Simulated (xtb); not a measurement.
C4H12F2In2, singlet, geometry from GFN2-xTB (such geometries of metal compounds can be far from the true shape), atoms displaced at random by about 0.02 Å a coordinate. Base run: xtb with GFN2-xTB.

Input for xtb:
```
$ xtb mol.xyz --gfn 2 --opt --json

# file mol.xyz
20

In     1.77760233     0.03502577     0.03344608
In    -1.81173312    -0.02655597     0.00245129
F     -0.02972958     1.40389122    -0.01567119
C      2.16507515     0.07406813     2.19567224
H      1.94321430    -0.96608314     2.57829707
H      1.43782745     0.78461959     2.62760783
H      3.17991732     0.33624286     2.38714154
C      2.13948500     0.00375953    -2.18889844
H      1.95459283    -0.92465471    -2.55528838
H      3.22290591     0.28010426    -2.40697190
H      1.48644885     0.75920746    -2.60988607
F      0.05124014    -1.38249536     0.05286165
C     -2.17206585    -0.04676778     2.18677237
H     -3.20847093    -0.34956708     2.38908986
H     -1.99467245     1.00385137     2.52834750
H     -1.46139872    -0.71671592     2.61604767
C     -2.17999116    -0.02444481    -2.19877448
H     -1.44696874    -0.77526155    -2.61954373
H     -1.96018488     0.94923782    -2.58944655
H     -3.20860914    -0.31474472    -2.43558886
```

Each row names what was changed in the base input (with any setting that the change needs).

```csv
change,ΔE vs base (mEh),optimiser steps
base,0.000,7
engine = inertial,0.012,-
opt level = crude,0.021,4
opt level = tight,-0.001,9
opt level = extreme,-0.002,24
opt level = loose,0.007,5
opt level = lax,0.007,5
opt level = vtight,-0.001,11
alpb = ether,…,14
engine = lbfgs,0.000,-
```

Problem. Fill in the missing entries.

Solution. 
- alpb = ether, ΔE vs base (mEh): -25.541
